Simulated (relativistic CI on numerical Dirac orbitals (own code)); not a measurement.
# Bk XXVIII: q coefficients and field-shift factors

Method of calculation: Dirac-Coulomb-Breit CI, separate exchange-only KLI orbitals for each configuration, derivatives by finite differences, unscaled Slater integrals, QED left out (own radial code, finite nucleus).

CI space (outside the closed core [Kr] 4d10 4f14 5s2): 5p⁶5d², 5p⁶5d5f, 5p⁵5d³, 5p⁶5f², 5p⁶5d6s, 5p⁶5d6p, 5p⁶5f6s. Double excitations out of closed p, d and f shells are left out; levels of such configurations are missing from the list, as are those of other unlisted configurations, and high levels can miss mixing partners.

With x = (α/α₀)² − 1 an excitation energy changes as ω = ω₀ + qx; K = 2q/ω₀ is the relative enhancement. Terms are leading LS components, so labels can repeat. The field-shift factor is F = δν/δ⟨r²⟩ for the transition from the lowest level.

Lowest level 5p⁶5d² ³F2.

| Level | ω₀ (cm⁻¹) | q (cm⁻¹) | K | F (GHz/fm²) |
| --- | --- | --- | --- | --- |
| 5p⁶5d² ³P0 | 43480 | 3968 | 0.183 | 1.75 |
| 5p⁶5d² ³F3 | 120476 | 128200 | 2.13 | 17.6 |
| 5p⁶5d² ³P2 | 140859 | 127500 | 1.81 | 18.7 |
| 5p⁶5d² ³P1 | 147780 | 128500 | 1.74 | 18.7 |
| 5p⁶5d² ¹G4 | 149711 | 130800 | 1.75 | 19 |
| 5p⁶5d² ³F4 | 258645 | 254600 | 1.97 | 35.9 |
| 5p⁶5d² ³P2 | 272676 | 257000 | 1.88 | 37.5 |
| 5p⁶5d² ¹S0 | 319285 | 253400 | 1.59 | 38.1 |
| 5p⁵5d³ ³D°2 | 921311 | 56420 | 0.122 | 55.1 |
| 5p⁵5d³ ⁵D°1 | 930235 | 63750 | 0.137 | 55.6 |
| 5p⁵5d³ ⁵D°0 | 939357 | 58360 | 0.124 | 55.7 |
| 5p⁵5d³ ³F°3 | 950207 | 56140 | 0.118 | 55.7 |
| 5p⁵5d³ ⁵F°3 | 1019968 | 178700 | 0.35 | 72.3 |
| 5p⁵5d³ ⁵S°2 | 1031653 | 183300 | 0.355 | 72.1 |
| 5p⁵5d³ ⁵G°4 | 1034904 | 182900 | 0.354 | 73.4 |
| 5p⁵5d³ ³F°2 | 1043805 | 184500 | 0.354 | 72.1 |
| 5p⁵5d³ ⁵D°1 | 1048528 | 182800 | 0.349 | 70.2 |
| 5p⁵5d³ ³G°5 | 1055342 | 184300 | 0.349 | 74.2 |
| 5p⁵5d³ ³G°3 | 1055850 | 183200 | 0.347 | 72.8 |
| 5p⁵5d³ ³P°0 | 1057152 | 175900 | 0.333 | 71.7 |
| 5p⁵5d³ ³F°4 | 1057220 | 181600 | 0.343 | 73.2 |
| 5p⁵5d³ ³H°6 | 1062779 | 178800 | 0.336 | 74.2 |
| 5p⁵5d³ ³G°4 | 1076435 | 182600 | 0.339 | 74.1 |

At this charge energies of transitions that change n are usually good to better than 1 %, and those within a shell (Δn = 0) to a few per cent. Terms inside the open d or f shell come out 10 to 20 % too wide with unscaled integrals.
